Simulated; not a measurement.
All-electron atom: the bohrium ion Bh1.5+ in [Rn] 5f14 6d(up 2.5, down 2.5) 7s(up 0.25, down 0.25) (fractional occupations, a model configuration).

Method: scalar-relativistic Kohn-Sham, LDA (Slater exchange, Perdew-Wang correlation), spin-polarised, spherical densities, point nucleus; computed with a radial shooting solver on a logarithmic mesh with Libxc functionals.

Energy parts (eV):
part                       energy
total                 -1130591.10
kinetic                1458599.48
electron-nucleus      -2979736.98
Hartree                 407048.23
exchange-correlation    -16501.84

Orbitals (lengths in bohr, moments of r in powers of bohr; r(90%) holds 90 % of the orbital's charge):
orbital  occ.  eigenvalue (eV)  r(90%)
1s          2        -170681.8  0.0201
2s          2        -33993.40  0.0705
2p          6        -26213.10  0.0725
3s          2        -8991.613   0.171
3p          6        -6904.664   0.187
3d         10        -5539.625   0.177
4s          2        -2503.282   0.355
4p          6        -1828.076   0.398
4d         10        -1308.354   0.419
4f         14        -806.9260   0.415
5s          2        -624.1987   0.696
5p          6        -402.5166   0.807
5d         10        -217.7381   0.938
5f         14         -48.6047    1.28
6s          2        -111.0115    1.48
6p          6         -56.3207    1.91
6d          5         -16.3830    3.11
7s        0.5         -18.5194    3.80

The highest occupied level is 6d at -16.383 eV. The density falls to 0.001 e/bohr^3 at r = 4.13 bohr. Summed over all electrons, <r^2> = 64.56 bohr^2, which gives a Langevin (diamagnetic) susceptibility term of -51.1 x 10^-6 cm^3/mol.

The calculation behind this took 0.45 s of wall time on one thread (processor not recorded).
